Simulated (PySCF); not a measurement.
## Structure and norm of the vector part βᵢ = ⅓ Σⱼ (βᵢⱼⱼ + βⱼᵢⱼ + βⱼⱼᵢ) of the static first hyperpolarisability

Theory: quadratic response CAM-B3LYP/aug-cc-pVDZ first hyperpolarisability, Taylor convention, gas phase in PySCF. Geometry: PBE0-D3(BJ)/def2-SVP.

Each molecule in one low-energy conformer.

(1) How does the norm of the vector part βᵢ = ⅓ Σⱼ (βᵢⱼⱼ + βⱼᵢⱼ + βⱼⱼᵢ) of the static first hyperpolarisability change along this series?
- Oc1ccc(C(F)(F)F)cc1 (H on C replaced by OH)
- FC(F)(F)c1ccc(S)cc1 (H on C replaced by SH)
- Cc1ccc(C(F)(F)F)cc1 (H on C replaced by CH3)

Results:

(1) 
| molecule | static β vector norm (au) | static β HRS (au) | S1 (eV) |
| --- | --- | --- | --- |
| Oc1ccc(C(F)(F)F)cc1 | 105 | 68 | 5.16 |
| FC(F)(F)c1ccc(S)cc1 | 108 | 104 | 4.97 |
| Cc1ccc(C(F)(F)F)cc1 | 89 | 41 | 5.34 |

The norm of the vector part βᵢ = ⅓ Σⱼ (βᵢⱼⱼ + βⱼᵢⱼ + βⱼⱼᵢ) of the static first hyperpolarisability is lowest for Cc1ccc(C(F)(F)F)cc1 and highest for FC(F)(F)c1ccc(S)cc1.

Time and hardware: 3 timed runs behind this (inputs of 16 to 18 atoms) took 1.7 to 2.3 min of wall time each, on one thread of Arm Neoverse V1. The hosts were shared, so the times are rough.
